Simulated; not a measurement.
A set of 12 reactions (ligand exchange), with CCSD(T)/CBS values in kJ/mol:

| reaction | ΔE |
| --- | --- |
| `BO[SiH2][GeH3]` + `NB(O)F` → `OB(F)[NH][GeH3]` + `BO[SiH3]` | -1.5 |
| `[F][Ga]([SH])[Cl]` + H–F → `[F][Ga]([F])[SH]` + HCl | 38.9 |
| `O=CB[SiH2]F` + HBr → `O=CBBr` + `F[SiH3]` | -101.4 |
| `B[SiH](O)OC` + NH₃ → `CO[SiH](N)O` + BH₃ | -95.0 |
| `B[SiH](B)O` + `CN[SiH3]` → `BN(C)[SiH3]` + `B[SiH2]O` | -167.9 |
| `C[O][Ge][OH]` + NH₃ → `C[O][Ge][NH2]` + H₂O | 24.9 |
| `N[BH][SbH2]` + `N[SiH](O)F` → `N[SiH](F)[O][SbH2]` + `BN` | -3.7 |
| `O[SiH2]B(F)Cl` + H–F → `O[SiH2]B(F)F` + HCl | -55.9 |
| `[OH][Al]([SH])[AlH][F]` + NH₃ → `[NH2][Al]([OH])[SH]` + `[F][AlH2]` | -72.1 |
| `O[SiH2][SiH2]S` + H–F → `O[SiH2][SiH2]F` + H₂S | -57.5 |
| `[OH][Al]([SiH3])[Cl]` + `C=N` → `C=[N][Al]([OH])[SiH3]` + HCl | 98.8 |
| `O=CB[SiH2]F` + `[SiH3]P` → `F[SiH2]P[SiH3]` + `BC=O` | -40.0 |

Gas-phase electronic energies from the program, PBE0-D4/def2-TZVP geometries. CCSD(T)/CBS is the MP2 limit (def2-TZVPP, def2-QZVPP) plus CCSD(T) − MP2 in def2-TZVPP, frozen cores. This one scheme is used for every species. DFT in def2-TZVPP. B3LYP here is the variant with VWN-RPA as its local correlation; programs differ in this. def2 core potentials past Kr. For Br, Ga, Ge, Sb outer-core shells are correlated without core-valence functions, which leaves a few kJ/mol of doubt a bond. Scalar relativity is left out up to krypton. Each species was taken in one conformer, which may not be the lowest. Close contacts that the SMILES don't draw, and that count in the energies: B···O 1.95 Å in `O=CB[SiH2]F`.

Problem. Give the mean, mean absolute and largest difference (level minus CCSD(T)/CBS, kJ/mol) for: PBE-D4, r2SCAN-D4, B3LYP-D4, ωB97X-V, ωB97M-V, B2PLYP, PBE, r2SCAN, PBE0, B3LYP, MP2/def2-TZVPP, CCSD/def2-TZVPP, HF/CBS(def2), CCSD/CBS(def2). (An estimate is asked.)

Solution. The calculation gave: 
```json
{"level": "PBE-D4", "mean": "9.2", "mean absolute": "10.9", "largest": "23.1"}
{"level": "r2SCAN-D4", "mean": "2.0", "mean absolute": "4.5", "largest": "14.3"}
{"level": "B3LYP-D4", "mean": "-1.4", "mean absolute": "4.6", "largest": "-10.1"}
{"level": "ωB97X-V", "mean": "-0.8", "mean absolute": "4.0", "largest": "-8.4"}
{"level": "ωB97M-V", "mean": "-1.9", "mean absolute": "3.7", "largest": "-9.6"}
{"level": "B2PLYP", "mean": "-3.4", "mean absolute": "4.9", "largest": "-11.7"}
{"level": "PBE", "mean": "8.8", "mean absolute": "10.9", "largest": "21.4"}
{"level": "r2SCAN", "mean": "1.9", "mean absolute": "4.7", "largest": "13.7"}
{"level": "PBE0", "mean": "6.2", "mean absolute": "6.8", "largest": "13.8"}
{"level": "B3LYP", "mean": "-2.1", "mean absolute": "6.3", "largest": "-16.7"}
{"level": "MP2/def2-TZVPP", "mean": "-3.5", "mean absolute": "4.9", "largest": "-10.2"}
{"level": "CCSD/def2-TZVPP", "mean": "-2.9", "mean absolute": "3.9", "largest": "-9.2"}
{"level": "HF/CBS(def2)", "mean": "-12.9", "mean absolute": "15.0", "largest": "-36.3"}
{"level": "CCSD/CBS(def2)", "mean": "-1.6", "mean absolute": "2.1", "largest": "-5.7"}
```

The largest T1 diagnostic in the set is 0.021, for `BC=O` (customary mark 0.02).

CCSD(T)/CBS is a level of theory with its own doubt, and the functionals carry their triple-zeta basis error, so these figures describe this set and don't rank the functionals.

Wall-clock times of runs on species here (2 to 12 atoms): PBE0-D4/def2-TZVPP single point (41 runs), 0.15 to 8.5 s each on 2 to 4 threads; B3LYP-D4/def2-TZVPP single point (41 runs), 0.25 to 11 s each on 2 to 4 threads; wB97X-V/def2-TZVPP single point (41 runs), 0.4 to 21 s each on 2 to 4 threads; CCSD(T)/def2-QZVPP single point (16 runs), 0.75 to 28 s each on 2 to 4 threads, plus one NVIDIA H100 GPU for 5 of the runs; PBE0-D4/def2-TZVP relaxation (41 runs), 0.6 s to 2.3 min each on 2 to 4 threads; PBE0-D4/def2-TZVP vibrational analysis (35 runs), 0.8 s to 4.5 min each on 2 to 4 threads. They ran on various AMD EPYC, Arm Neoverse and Intel Xeon processors (where recorded). Some hosts and some GPUs were shared with other jobs. The program was a development build.
